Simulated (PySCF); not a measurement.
[Lu(Cp)]2+ relaxed at several levels

Computed with PySCF 2.14.0, def2-SVP on the ligands, density fitting, scalar-relativistic core potentials, no spin-orbit coupling, vacuum. Each row is relaxed at its own level from the same template. Distances are means of the shortest metal–ligand contacts, charges and spins Mulliken's; removal energies are rigid, with the ligand's formal charge and no counterpoise, so too large; for an anion taken off a cation in vacuum most of it is the attraction of opposite charges, and multiply charged cations can part far more cheaply with an electron moved from ligand to metal. lcecp potentials hold a fixed number of 4f electrons in the core, out of states, spins and gaps. Ligands: Cp cyclopentadienyl.

| level | basis on the metal | point group | M–Cp (Å) | charge on M (e) | removal of one Cp (eV) | strongest infrared band, degenerate modes summed (cm⁻¹) | unstable modes (below −25 cm⁻¹) |
| --- | --- | --- | --- | --- | --- | --- | --- |
| PBE0 | lcecp-1-SVP with ECP60 | C5v | 2.439 | 1.44 | 25.91 | 3220 | 0 |

Problem. What does the calculation give for BP86, lcecp-1-SVP with ECP60?

Solution. point group: C5v, M–Cp (Å): 2.456, charge on M (e): 1.35, removal of one Cp (eV): 26.02, strongest infrared band, degenerate modes summed (cm⁻¹): 3120, unstable modes (below −25 cm⁻¹): 0.
```xyz
11

Lu    0.0000    0.0000   -0.5322
C     1.2234    0.0000    1.5970
C     0.3780    1.1635    1.5970
C    -0.9898    0.7191    1.5970
C    -0.9898   -0.7191    1.5970
C     0.3780   -1.1635    1.5970
H     2.3268    0.0000    1.6362
H     0.7190    2.2129    1.6362
H    -1.8824    1.3677    1.6362
H    -1.8824   -1.3676    1.6362
H     0.7190   -2.2129    1.6362
```

One start shape was tried for each, so a minimum needn't be the lowest isomer.

Timing: 8 timed runs behind this (inputs of 11 atoms) took 0.1 to 90 s of wall time each (median 36 s), on 2 threads of Arm Neoverse V1 or Arm Neoverse V2. The hosts were shared, so the times are rough.
